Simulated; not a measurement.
Ideal-gas functions of B2ClH4NO (`BOB(N)Cl`) at 600 K and 1 bar, from a frequency run at PBE0-D4/def2-TZVP.

Molar mass 91.12 g/mol, point group Cs (symmetry number 1), electronic degeneracy 1, moments of inertia 97.981, 142.684, 240.652 u Å². Harmonic wavenumbers (cm⁻¹, unscaled): 17, 208, 251, 324, 421, 481, 565, 617, 622, 864, 1017, 1061, 1157, 1260, 1365, 1438, 1626, 2571, 2663, 3636, 3747.

Use S(trans) = R[1.5 ln M + 2.5 ln T − 1.1517]; rotational temperatures θ = 24.2544 K / I; S(rot) = R[ln(√π/σ · √(T³/θAθBθC)) + 1.5]; for each mode x = 1.438777 ν̃/T, S = R[x/(eˣ − 1) − ln(1 − e⁻ˣ)] and H = RT x/(eˣ − 1); 1 cm⁻¹ = 0.0119627 kJ/mol; R = 8.31446 J/(mol·K).

Q: By hand: the entropy, in J/(mol·K).

A: Translation 179.7. Rotation: θ = 0.2475, 0.17, 0.1008 K, giving 119.7. Vibration, mode by mode: 34.92, 14.18, 12.66, 10.62, 8.58, 7.57, 6.40, 5.78, 5.72, 3.60, 2.70, 2.48, 2.07, 1.70, 1.39, 1.21, 0.84, 0.13, 0.10, 0.01, 0.01, in all 122.7. Electronic 0.0. Sum 422.1 J/(mol·K).

Q: By hand: H − E and G − E in kJ/mol, counted from the electronic energy.

A: Zero-point energy ½ × 25911 × 0.0119627 = 155.0; thermal vibration 35.1; translation, rotation and pV give 4 RT = 20.0. H − E = 210.1 kJ/mol, and G − E = 210.1 − 600 × 422.1/1000 = -43.2 kJ/mol.

Vibration gives 29 % of the entropy, 34.9 J/(mol·K) of it from the mode under 150 cm⁻¹: soft modes count most, and the harmonic formula is weakest for them. The sum counts one conformer and one mirror image; others add a mixing term.

Wall times of runs on this molecule (9 atoms): PBE0-D4/def2-TZVP relaxation, 2 min; PBE0-D4/def2-TZVP vibrational analysis, 2.3 min. They ran on 2 threads of Arm Neoverse V2. The hosts were shared, and the program was a development build.
